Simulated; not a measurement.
`[OH][GaH][CH2][SiH3]` + `C=CCS` → `[SiH3][CH2][GaH][SH]` + `C=CCO`  (formal exchange of groups at a Ga–O bond)

Gas-phase electronic energies from the program, PBE0-D4/def2-TZVP geometries. CCSD(T)/CBS is the MP2 limit (def2-TZVPP, def2-QZVPP) plus CCSD(T) − MP2 in def2-TZVPP, frozen cores. Functionals use def2-TZVPP. For Ga outer-core shells are correlated without core-valence functions, which leaves a few kJ/mol of doubt a bond. Scalar relativity is left out up to krypton. One conformer a species, not always the lowest.

Q: Is it downhill or uphill in electronic energy at CCSD(T)/CBS, and by how much? (Estimate.)

A: The calculation gave: Nearly level: ΔE = -0.3 kJ/mol.

Q: What do these levels give: ωB97X-V, ωB97M-V, PBE0, CCSD/def2-TZVPP, MP2/def2-QZVPP, CCSD/CBS(def2)? (Best estimate.)

A: the program gave: ωB97X-V -3.8, ωB97M-V -4.1, PBE0 -9.3, CCSD/def2-TZVPP -2.7, MP2/def2-QZVPP 6.1, CCSD/CBS(def2) -1.6 kJ/mol.

Largest T1 diagnostic among the species: 0.014.

In def2-TZVPP, CCSD(T) changes the Hartree–Fock value by +11.0 kJ/mol (the triples alone add +1.3 kJ/mol) and MP2 changes it by +17.2 kJ/mol. From PBE to PBE0 (25 % exact exchange), in def2-TZVPP and without D4, ΔE moves by −3.5 kJ/mol.

Wall-clock times of runs on species here (10 to 11 atoms): PBE0-D4/def2-TZVPP single point (4 runs), 1.4 to 3.6 s each; CCSD(T)/def2-TZVPP single point (4 runs), 33 s to 3.1 min each. They ran on 2 to 4 threads of Arm Neoverse V1 or Arm Neoverse V2 (where recorded). Some hosts were shared, and the program was a development build.
